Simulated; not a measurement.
All-electron atom: Cm I in [Rn] 5f7 6d1 7s2. Method: scalar-relativistic Kohn-Sham, LB94 model potential, spin-polarised, spherical densities, finite nucleus; open shells are filled with parallel spins first (spin-orbit coupling, left out, can overturn this in heavy ions); Fermi nuclear charge, rms radius 5.8153 fm; computed with a radial shooting solver on a logarithmic mesh with Libxc functionals.

Normalised radial functions P(r) = r R(r), r in bohr:

r,6p up,7s down,6d down
0.0007229,0.0016,0.0212,0.0000
0.0009955,0.0026,0.0258,0.0000
0.001371,0.0044,0.0309,0.0000
0.001873,0.0072,0.0362,0.0000
0.002579,0.0118,0.0414,0.0001
0.003552,0.0192,0.0454,0.0002
0.004892,0.0309,0.0466,0.0005
0.006736,0.0488,0.0426,0.0012
0.009277,0.0745,0.0309,0.0027
0.01278,0.1082,0.0093,0.0059
0.01759,0.1455,-0.0212,0.0125
0.02404,0.1723,-0.0523,0.0249
0.0331,0.1646,-0.0692,0.0467
0.04558,0.0899,-0.0490,0.0786
0.06277,-0.0584,0.0151,0.1123
0.08645,-0.2103,0.0852,0.1221
0.119,-0.2120,0.0800,0.0710
0.1639,0.0300,-0.0345,-0.0496
0.2258,0.3101,-0.1329,-0.1616
0.3084,0.2256,-0.0438,-0.1310
0.4248,-0.2485,0.1548,0.0732
0.585,-0.4854,0.1363,0.2559
0.8056,-0.0273,-0.1438,0.1763
1.109,0.6738,-0.2900,-0.1472
1.528,0.9180,-0.0513,-0.4731
2.104,0.6494,0.3587,-0.6194
2.897,0.2728,0.5862,-0.5594
3.958,0.0691,0.5278,-0.3988
5.451,0.0088,0.3142,-0.2273
7.507,0.0005,0.1160,-0.0949
10.34,0.0000,0.0229,-0.0249

6p up: eigenvalue -31.693 eV, 4 radial nodes at r = 0.0561, 0.159, 0.364, 0.815 bohr, <r> = 1.66 bohr, 90 % of the charge inside 2.40 bohr. 7s down: eigenvalue -7.232 eV, 6 radial nodes at r = 0.0142, 0.0589, 0.152, 0.331, 0.694, 1.59 bohr, <r> = 3.71 bohr, 90 % of the charge inside 5.48 bohr. 6d down (empty): eigenvalue -4.885 eV, 3 radial nodes at r = 0.146, 0.385, 0.974 bohr, <r> = 3.03 bohr, 90 % of the charge inside 4.85 bohr.

Timing: the run behind this needed 7.2 s of wall time on one thread (processor not recorded).
